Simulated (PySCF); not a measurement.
CH7FOSi3, SMILES O[Si]1(F)[SiH2]C[SiH2]1.

Geometry optimised at PBE-D3(BJ)/def2-SVP. The geometry has at least one imaginary mode, so it is a saddle point at that level. This is a generated structure with no PubChem entry under its InChIKey; it may be hypothetical. The values are those of a single conformer.

Level of theory: PBE-D3(BJ)/def2-SVP (PySCF).

Frequencies are harmonic and unscaled.

### Question
Estimate the vibrational spectrum. (An estimate is asked for; the answer gives what the named calculation found.)

### Answer

```json
[
 {"mode": "1", "ν (cm⁻¹)": "197i", "IR (km/mol)": "68.2", "moving atoms (share of kinetic energy)": "H 76 %, O 20 %"},
 {"mode": "2", "ν (cm⁻¹)": "74", "IR (km/mol)": "0.4", "moving atoms (share of kinetic energy)": "C 31 %, H 27 %, F 21 %, O 10 %, Si 10 %"},
 {"mode": "3", "ν (cm⁻¹)": "129", "IR (km/mol)": "8.8", "moving atoms (share of kinetic energy)": "F 39 %, H 30 %, O 17 %, Si 13 %"},
 {"mode": "4", "ν (cm⁻¹)": "138", "IR (km/mol)": "1.0", "moving atoms (share of kinetic energy)": "H 36 %, Si 36 %, F 19 %"},
 {"mode": "5", "ν (cm⁻¹)": "215", "IR (km/mol)": "1.3", "moving atoms (share of kinetic energy)": "Si 52 %, O 21 %, H 14 %, F 13 %"},
 {"mode": "6", "ν (cm⁻¹)": "224", "IR (km/mol)": "17.4", "moving atoms (share of kinetic energy)": "O 37 %, F 25 %, Si 22 %, H 11 %"},
 {"mode": "7", "ν (cm⁻¹)": "296", "IR (km/mol)": "14.4", "moving atoms (share of kinetic energy)": "Si 50 %, H 25 %, F 9 %, C 9 %"},
 {"mode": "8", "ν (cm⁻¹)": "332", "IR (km/mol)": "0.1", "moving atoms (share of kinetic energy)": "H 68 %, Si 30 %"},
 {"mode": "9", "ν (cm⁻¹)": "394", "IR (km/mol)": "19.1", "moving atoms (share of kinetic energy)": "Si 52 %, H 23 %, O 12 %, F 12 %"},
 {"mode": "10", "ν (cm⁻¹)": "448", "IR (km/mol)": "41.2", "moving atoms (share of kinetic energy)": "Si 75 %, H 21 %"},
 {"mode": "11", "ν (cm⁻¹)": "452", "IR (km/mol)": "4.9", "moving atoms (share of kinetic energy)": "H 58 %, Si 39 %"},
 {"mode": "12", "ν (cm⁻¹)": "529", "IR (km/mol)": "13.4", "moving atoms (share of kinetic energy)": "H 76 %, Si 12 %, C 8 %"},
 {"mode": "13", "ν (cm⁻¹)": "548", "IR (km/mol)": "0.7", "moving atoms (share of kinetic energy)": "H 93 %"},
 {"mode": "14", "ν (cm⁻¹)": "610", "IR (km/mol)": "3.5", "moving atoms (share of kinetic energy)": "H 47 %, C 41 %, Si 9 %"},
 {"mode": "15", "ν (cm⁻¹)": "618", "IR (km/mol)": "4.9", "moving atoms (share of kinetic energy)": "H 59 %, Si 28 %, C 12 %"},
 {"mode": "16", "ν (cm⁻¹)": "676", "IR (km/mol)": "16.1", "moving atoms (share of kinetic energy)": "H 54 %, C 34 %, Si 12 %"},
 {"mode": "17", "ν (cm⁻¹)": "724", "IR (km/mol)": "238.1", "moving atoms (share of kinetic energy)": "H 51 %, O 25 %, F 15 %"},
 {"mode": "18", "ν (cm⁻¹)": "747", "IR (km/mol)": "7.8", "moving atoms (share of kinetic energy)": "H 65 %, C 24 %, Si 9 %"},
 {"mode": "19", "ν (cm⁻¹)": "791", "IR (km/mol)": "164.9", "moving atoms (share of kinetic energy)": "H 71 %, C 14 %, Si 14 %"},
 {"mode": "20", "ν (cm⁻¹)": "857", "IR (km/mol)": "115.8", "moving atoms (share of kinetic energy)": "Si 42 %, F 40 %, H 15 %"},
 {"mode": "21", "ν (cm⁻¹)": "873", "IR (km/mol)": "151.7", "moving atoms (share of kinetic energy)": "H 95 %"},
 {"mode": "22", "ν (cm⁻¹)": "891", "IR (km/mol)": "20.1", "moving atoms (share of kinetic energy)": "H 63 %, Si 19 %, O 15 %"},
 {"mode": "23", "ν (cm⁻¹)": "915", "IR (km/mol)": "54.2", "moving atoms (share of kinetic energy)": "H 46 %, Si 29 %, O 24 %"},
 {"mode": "24", "ν (cm⁻¹)": "922", "IR (km/mol)": "16.9", "moving atoms (share of kinetic energy)": "H 85 %, C 11 %"},
 {"mode": "25", "ν (cm⁻¹)": "967", "IR (km/mol)": "21.2", "moving atoms (share of kinetic energy)": "H 81 %, C 17 %"},
 {"mode": "26", "ν (cm⁻¹)": "1316", "IR (km/mol)": "5.9", "moving atoms (share of kinetic energy)": "H 92 %, C 8 %"},
 {"mode": "27", "ν (cm⁻¹)": "2135", "IR (km/mol)": "198.3", "moving atoms (share of kinetic energy)": "H 98 %"},
 {"mode": "28", "ν (cm⁻¹)": "2142", "IR (km/mol)": "10.7", "moving atoms (share of kinetic energy)": "H 98 %"},
 {"mode": "29", "ν (cm⁻¹)": "2153", "IR (km/mol)": "27.9", "moving atoms (share of kinetic energy)": "H 96 %"},
 {"mode": "30", "ν (cm⁻¹)": "2154", "IR (km/mol)": "155.0", "moving atoms (share of kinetic energy)": "H 96 %"},
 {"mode": "31", "ν (cm⁻¹)": "2996", "IR (km/mol)": "0.4", "moving atoms (share of kinetic energy)": "H 95 %"},
 {"mode": "32", "ν (cm⁻¹)": "3073", "IR (km/mol)": "0.0", "moving atoms (share of kinetic energy)": "H 91 %, C 9 %"},
 {"mode": "33", "ν (cm⁻¹)": "3757", "IR (km/mol)": "126.4", "moving atoms (share of kinetic energy)": "H 94 %"}
]
```
